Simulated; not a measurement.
Reaction (redistribution): `C[Si](N)(O)Br` + `CCB(S)O[SiH3]` → `CC[Si](N)(O)Br` + `CB(S)O[SiH3]`

Computed with an electronic-structure code on PBE0-D4/def2-TZVP structures; ΔE is electronic, products minus reactants. CCSD(T)/CBS is the MP2 limit (def2-TZVPP, def2-QZVPP) plus CCSD(T) − MP2 in def2-TZVPP, frozen cores. DFT in def2-TZVPP. B3LYP here is the variant with VWN-RPA as its local correlation; programs differ in this. For Br outer-core shells are correlated without core-valence functions, which leaves a few kJ/mol of doubt a bond. Scalar relativity is left out up to krypton. Each species was taken in one conformer, which may not be the lowest.

```csv
level,ΔE (kJ/mol),difference from CCSD(T)/CBS
PBE-D4,3.6,-0.9
r2SCAN-D4,5.8,1.3
PBE0-D4,4.2,-0.3
B3LYP-D4,3.5,-1.0
ωB97X-V,4.6,0.1
ωB97M-V,4.5,0.0
B2PLYP,4.3,-0.2
PBE,4.2,-0.3
r2SCAN,5.9,1.4
PBE0,4.8,0.3
B3LYP,4.5,0.0
HF/def2-TZVPP,6.2,1.7
MP2/def2-TZVPP,4.1,-0.4
SCS-MP2/def2-TZVPP,4.5,0.0
CCSD/def2-TZVPP,4.5,0.0
CCSD(T)/def2-TZVPP,4.2,-0.3
HF/def2-QZVPP,6.4,1.9
MP2/def2-QZVPP,4.3,-0.2
SCS-MP2/def2-QZVPP,4.6,0.1
HF/CBS(def2),6.4,1.9
MP2/CBS(def2),4.4,-0.1
CCSD/CBS(def2),4.8,0.3
CCSD(T)/CBS,4.5,0
```

Largest T1 diagnostic among the species: 0.012.

CCSD(T)/CBS has its own doubt, a few kJ/mol and more with outer-core shells, so smaller differences from it don't rank the levels.

Wall times of runs on species here (11 to 15 atoms): PBE-D4/def2-TZVPP single point (4 runs), 2.8 to 5 s each on 2 to 4 threads, plus one NVIDIA H100 GPU for 2 of the runs; PBE0-D4/def2-TZVP vibrational analysis, 3.1 min on 4 threads. They ran on AMD EPYC 7R13 or Arm Neoverse V1. The hosts and some GPUs were shared with other jobs. The program was a development build.
